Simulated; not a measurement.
## Redistribution: C3H8BCl + BH(CH3)(SH) → C3H9BS + BH(CH3)Cl

Species: C3H8BCl `CC(C)BCl`, singlet; BH(CH3)(SH), singlet; C3H9BS `CC(C)BS`, singlet; BH(CH3)Cl, singlet. The partners trade Cl for SH; both sit on B, so the bond types are kept.

Shapes, held fixed at every level: PBE0-D4/def2-TZVP. Flexible molecules stand in one conformer, not always the lowest. Programs: an electronic-structure code. The zero-point and thermal change to 298 K, harmonic and unscaled (PBE0-D4/def2-TZVP), is +0.3 kJ/mol.

| level | kind | ΔH(298 K) (kJ/mol) | less CCSD(T)/CBS estimate |
| --- | --- | --- | --- |
| HF/def2-SVP | Hartree–Fock | +2.3 | +2.0 |
| r2SCAN0-D4/def2-TZVPP | global hybrid | +0.7 | +0.4 |
| B2PLYP/def2-TZVPP | double hybrid | -0.4 | -0.7 |
| MP2/def2-SVP | perturbation theory | +0.5 | +0.2 |
| CCSD(T)/def2-SVP | coupled cluster or CI | +0.3 | 0.0 |
| CCSD/def2-SVP | coupled cluster or CI | +0.7 | +0.4 |
| CCSD/def2-TZVPP | coupled cluster or CI | -0.1 | -0.4 |
| CCSD(T)/CBS estimate | coupled cluster or CI | +0.3 | 0.0 |

The highest level, CCSD(T)/CBS estimate, gives ΔH(298 K) = +0.3 kJ/mol; the levels span -0.4 to +2.3. That is about zero within the method's error. They disagree on the sign: 6 of 8 are positive. The column of differences is taken from that level and isn't an error. No measured value is set beside it here. The CBS estimate extrapolates MP2 from def2-TZVPP and def2-QZVPP and adds CCSD(T) − MP2 in the triple-zeta set, cores frozen.

Time and hardware: 20 of the runs behind this (inputs of 7 to 14 atoms) took 1.1 s to 4.4 min of wall time each (median 7 s), on 2 to 4 threads of Arm Neoverse V1 (where recorded). Among them: CCSD(T)/def2-SVP single point (4 runs), 1.1 to 8 s each; PBE0-D4/def2-TZVP vibrational analysis (4 runs), 52 s to 3.7 min each. The times give a sense of scale, and aren't a controlled comparison. Some hosts were shared, so the times are rough. The program was a development build.
